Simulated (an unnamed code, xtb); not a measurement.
Species: SnF, net charge 0, doublet state. SMILES: [Sn][F]

Atoms: Sn1, F2. Bonds: Sn1-F2.

Optimised bond lengths (Å) and angles (degrees) at several levels: GFN1-xTB with xtb; B3LYP-D3(BJ)/def2-TZVP with the unnamed code; MP2/def2-TZVP with the unnamed code.

| coordinate | GFN1-xTB | B3LYP-D3(BJ)/def2-TZVP | MP2/def2-TZVP |
|---|---|---|---|
| Sn1-F2 | 1.984 | 1.964 | 1.953 |
